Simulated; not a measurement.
Isolated molecules relaxed with PBE0-D4/def2-TZVP; ΔE leaves out vibrations. CCSD(T)/CBS adds triple-zeta CCSD(T) − MP2 to the extrapolated MP2 energy (def2 sets, frozen cores). This one scheme is used for every species. For Mg outer-core shells are correlated without core-valence functions, which leaves a few kJ/mol of doubt a bond. One conformer a species, not always the lowest.

Reaction (ligand exchange at a Mg–N bond): `C[N](C)[Mg][N](C)C` + NH₃ → `C[N](C)[Mg][NH2]` + dimethylamine

```csv
species,CCSD(T)/CBS(def2) energy (Eh)
`C[N](C)[Mg][N](C)C`,-468.73203
NH₃,-56.50880
`C[N](C)[Mg][NH2]`,-390.24119
`CNC`,-135.00321
```

Question: Work out ΔE.

Answer: ΔE = (-390.24119) + (-135.00321) − (-468.73203) − (-56.50880) = -0.00357 Eh = -9.4 kJ/mol.

Largest T1 diagnostic among the species: 0.011.

In def2-TZVPP, CCSD(T) changes the Hartree–Fock value by +12.8 kJ/mol (the triples alone add +2.4 kJ/mol) and MP2 changes it by +13.5 kJ/mol. Leaving LDA and LC-ωPBE aside and taking each functional with its dispersion term where it has one, the values, not all of them listed here, spread over 7.6 kJ/mol, from CAM-B3LYP-D4 to revPBE-D4. The D4 term adds +4.5 kJ/mol with B3LYP and +2.7 kJ/mol with PBE0; it sums over pairs of atoms, weighted by their polarisabilities, and B3LYP, whose exchange is more repulsive, gets the larger term.

B3LYP here is the variant with VWN-RPA as its local correlation; programs differ in this.

Wall times of runs on species here (4 to 19 atoms): revPBE-D4/def2-TZVPP single point (4 runs), 0.56 to 3.1 s each on 2 to 4 threads, plus one NVIDIA H100 GPU for one of the runs; PBE0-D4/def2-TZVP vibrational analysis (3 runs), 7.5 to 96 s each on 2 to 4 threads. They ran on AMD EPYC 7R13 or Intel Xeon 6975P-C (where recorded). Some hosts and some GPUs were shared with other jobs. The program was a development build.
